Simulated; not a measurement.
## Which is lower?

Two relaxed structures of C2H3SSi (charge -1), closed shell (PBE0-D4/def2-TZVPD; forces vanish, vibrations not checked).

A:

| atom | x (Å) | y (Å) | z (Å) |
| --- | --- | --- | --- |
| C1 | 0.0496 | -0.2215 | 0.0752 |
| Si2 | -1.3751 | 0.9767 | 0.3535 |
| C3 | 1.1618 | -0.8521 | 0.2382 |
| S4 | 0.0662 | -2.0601 | -0.5309 |
| H5 | -1.8088 | 1.0512 | -1.1079 |
| H6 | -0.4863 | 2.2283 | 0.3398 |
| H7 | 2.1655 | -0.8550 | 0.6238 |

B:

C1  (-0.849, 0.905, -0.120)
Si2  (1.788, -0.742, -0.027)
C3  (0.028, -0.097, -0.182)
S4  (-0.154, -1.770, -0.675)
H5  (-1.897, 0.785, -0.390)
H6  (-0.533, 1.892, 0.211)
H7  (1.691, -1.078, 1.479)
(Å)

Basis: def2-TZVPPD; cores frozen in the correlated methods. B3LYP uses VWN-RPA correlation.

(1) Which structure is lower at CCSD(T), and by how much? (An estimate is asked for; the value comes from the calculation.)

T1 diagnostic: at most 0.017.

Results:

(1) By the calculation: B, by 1.962 eV (electronic energy, against the other). By their contacts, A is C₂H₃SSi ([SiH2][C]1[CH][S]1), total charge -1 and B is C₂H₃SSi ([CH2][C]1[SiH][S]1), total charge -1.

All methods give the same order:

```json
{"method": "PBE-D4", "E(B) − E(A) (eV)": "-1.965"}
{"method": "r2SCAN-D4", "E(B) − E(A) (eV)": "-2.005"}
{"method": "PBE0-D4", "E(B) − E(A) (eV)": "-2.033"}
{"method": "B3LYP-D4", "E(B) − E(A) (eV)": "-1.961"}
{"method": "wB97M-V", "E(B) − E(A) (eV)": "-1.983"}
{"method": "HF", "E(B) − E(A) (eV)": "-1.993"}
{"method": "MP2", "E(B) − E(A) (eV)": "-1.984"}
{"method": "CCSD", "E(B) − E(A) (eV)": "-1.979"}
{"method": "CCSD(T)", "E(B) − E(A) (eV)": "-1.962"}
```

Labels in which every atom is bracketed show which atoms are joined, not bond orders.

For scale, one of the runs: CCSD(T)/def2-TZVPPD, 224 basis functions, launched by `dft run in.yaml --threads 2 --pin off --events-out ev --progress --plain --max-ram 4352MiB`. The run took 48 s on 2 CPU threads of an Intel Xeon 6975P-C (shared host), with 3.7 GiB of host memory at its peak.
